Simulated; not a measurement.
All-electron atom: the iridium ion Ir58+ in [Ar] 3d1. Method: scalar-relativistic Kohn-Sham, HCTH/407, spin-polarised, spherical densities, point nucleus; open shells are filled with parallel spins first (spin-orbit coupling, left out, can overturn this in heavy ions); computed with a radial shooting solver on a logarithmic mesh with Libxc functionals.

Local quantities along the radius. ELF = 1/(1 + alpha^2) is the electron localisation function; alpha = (tau - tau_W)/tau_unif compares the Pauli kinetic energy density with that of the uniform gas (summed over spins); s = |grad rho|/(2 (3 pi^2)^(1/3) rho^(4/3)) is the reduced gradient; r v_xc is r times the local exchange-correlation potential of spin up (hartree bohr); 4 pi r^2 rho is in e/bohr. tau is taken from the large components.

r (bohr)	ELF	alpha	s	r v_xc	4 pi r^2 rho
0.001046	0.999	0.02315	0.8792	-0.09170	9.866
0.001319	0.999	0.02464	0.7870	-0.1111	13.88
0.001663	0.999	0.02680	0.7161	-0.1359	19.30
0.002114	0.999	0.03004	0.6616	-0.1668	26.75
0.002666	0.999	0.03465	0.6250	-0.2018	36.03
0.003362	0.998	0.04152	0.6024	-0.2416	47.44
0.004274	0.997	0.05255	0.5931	-0.2877	61.23
0.00539	0.995	0.06986	0.5973	-0.3361	75.61
0.006798	0.990	0.09924	0.6148	-0.3865	89.38
0.008642	0.977	0.1548	0.6465	-0.4375	100.5
0.0109	0.937	0.2586	0.6871	-0.4807	105.8
0.01374	0.824	0.4627	0.7238	-0.5112	104.6
0.01747	0.582	0.8474	0.7173	-0.5255	98.45
0.02204	0.375	1.292	0.6082	-0.5454	93.82
0.02779	0.354	1.350	0.4189	-0.6199	97.92
0.03533	0.532	0.9383	0.3040	-0.7240	113.8
0.04455	0.737	0.5979	0.3394	-0.8261	130.5
0.05618	0.812	0.4804	0.4733	-0.9078	130.4
0.07142	0.696	0.6613	0.6721	-0.9179	103.3
0.09007	0.291	1.560	0.7498	-0.8122	69.25
0.1136	0.203	1.983	0.3802	-0.8603	56.60
0.1444	0.621	0.7820	0.2696	-1.010	64.77
0.1821	0.852	0.4163	0.5409	-1.103	60.84
0.2297	0.839	0.4374	1.052	-1.014	35.10
0.292	0.597	0.8216	2.227	-0.4675	10.42
0.3682	0.130	2.592	5.447	-0.4627	1.541
0.4643	0.004	15.08	17.32	-0.3835	0.09426
0.5903	0.000	205.6	82.42	-0.07720	0.001642

On this mesh the ELF has minima near r = 0.025, 0.10 bohr, which separate the shells, and maxima near 0.056 (0.81), 0.21 (0.86).

Run time: the calculation behind this took 0.16 s (wall time) on one thread (processor not recorded).
